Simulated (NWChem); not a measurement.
```tsv
	SMILES	formula	geometry optimised at
A	[CH3][SnH2][OH]	CH6OSn	PBE0/def2-SVP
B	[Cl][Sr][Br]	SrBrCl	PBE0/def2-SVP
C	C[O][Bi]([Cl])[Cl]	CH3BiCl2O	PBE-D3(BJ)/def2-SVP
D	[OH][Ga]([F])[Br]	GaHOBrF	PBE0/def2-SVP
```

### Question
Rank by dipole moment, lowest first, as NWChem gives it at CAM-B3LYP/def2-SVP; def2 core potentials past Kr. Flexible species stand in one conformer each, which need not be the lowest.

### Answer
D (1.10 D), A (2.22 D), C (3.03 D), B (3.62 D)
